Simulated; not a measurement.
Tc4+, 39 electrons, occupied as [Ar] 3d10 4s2 4p4 4d3 4f2 (not the ground configuration).

Calculated with a radial shooting solver on a logarithmic mesh with Libxc functionals: scalar-relativistic Kohn-Sham, LDA (Slater exchange, Perdew-Wang correlation), spin-polarised, spherical densities, point nucleus; open shells are filled with parallel spins first (spin-orbit coupling, left out, can overturn this in heavy ions).

Energy parts (eV):
total: -116261.157
kinetic: 120025.100
electron-nucleus: -277947.272
Hartree: 44976.988
exchange-correlation: -3315.973

Orbitals (lengths in bohr, moments of r in powers of bohr):
orbital  occ.  eigenvalue (eV)      <r>   <1/r>
1s up       1        -20908.61  0.03432   44.66
1s down     1        -20908.17  0.03432   44.66
2s up       1        -3040.710   0.1497   10.07
2s down     1        -3039.840   0.1497   10.08
2p up       3        -2730.586   0.1304   9.791
2p down     3        -2729.732   0.1304   9.791
3s up       1        -582.0766   0.4157   3.479
3s down     1        -581.0756   0.4154   3.480
3p up       3        -480.2470   0.4163   3.314
3p down     3        -479.1518   0.4158   3.317
3d up       5        -314.9980   0.3982   3.088
3d down     5        -313.7366   0.3973   3.092
4s up       1        -133.4923    1.024   1.340
4s down     1        -127.6691    1.021   1.347
4p up       3        -104.1294    1.109   1.218
4p down     1         -98.2154    1.109   1.221
4d up       3         -60.6577    1.341  0.9803
4d down     0         -54.9446    1.360  0.9703
4f up       2         -24.1589    2.277  0.5379
4f down     0         -20.4212    2.610  0.4747

The highest occupied level is 4f up at -24.159 eV. The configuration is held as typed, so some empty levels lie below it. Summed over all electrons, <r^2> = 30.14 bohr^2, which gives a Langevin (diamagnetic) susceptibility term of -23.9 x 10^-6 cm^3/mol. Spin moment in Bohr magnetons: 7.

Cost: the calculation behind this took 0.26 s of wall time on one thread (processor not recorded).
